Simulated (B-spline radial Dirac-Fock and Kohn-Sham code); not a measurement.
# Two-hole binding energies of Am

System: the Am atom, [Rn] 5f7 7s2.

Level of theory: ΔSCF Dirac-Fock with Breit, self-energy and vacuum polarisation, finite nucleus, configuration average; an atomic code on a B-spline grid. U is the two-hole binding energy less the two single-hole energies, the effective repulsion of the holes after relaxation. Each two-hole energy is an average over J within one jj subconfiguration.

| holes | E(a) (eV) | E(b) (eV) | E(ab) (eV) | U (eV) |
| --- | --- | --- | --- | --- |
| 2s⁻¹ 2p1/2⁻¹ | 23816.3 | 22953.6 | 47095.4 | 325.5 |
| 2p1/2⁻¹ 2p3/2⁻¹ | 22953.6 | 18512.9 | 41815.5 | 348.9 |
| 2s⁻¹ 3p1/2⁻¹ | 23816.3 | 5752.5 | 29712.3 | 143.6 |
| 2s⁻¹ 3p3/2⁻¹ | 23816.3 | 4712.0 | 28650.7 | 122.5 |
| 2s⁻¹ 3d3/2⁻¹ | 23816.3 | 4102.2 | 28058.9 | 140.3 |
| 2p1/2⁻¹ 3d3/2⁻¹ | 22953.6 | 4102.2 | 27195.7 | 139.8 |
| 2p3/2⁻¹ 3p1/2⁻¹ | 18512.9 | 5752.5 | ? | ? |
| 3d3/2⁻² | 4102.2 | 4102.2 | 8308.0 | 103.5 |
| 3d3/2⁻¹ 3d5/2⁻¹ | 4102.2 | 3897.6 | 8102.2 | 102.4 |
| 4d3/2⁻² | 891.2 | 891.2 | 1817.6 | 35.3 |
| 4d3/2⁻¹ 4d5/2⁻¹ | 891.2 | 840.6 | 1767.2 | 35.4 |
| 4f5/2⁻² | 465.8 | 465.8 | 968.0 | 36.3 |
| 4f7/2⁻² | 452.8 | 452.8 | 941.7 | 36.2 |
| 5p3/2⁻² | 236.0 | 236.0 | 489.5 | 17.6 |

Q: Give the missing two-hole energy and U.

A: E(ab) = 24408.8 eV and U = 143.4 eV.

Values without a named source are computed, but for edge energies of neutral atoms, which are taken from tables.
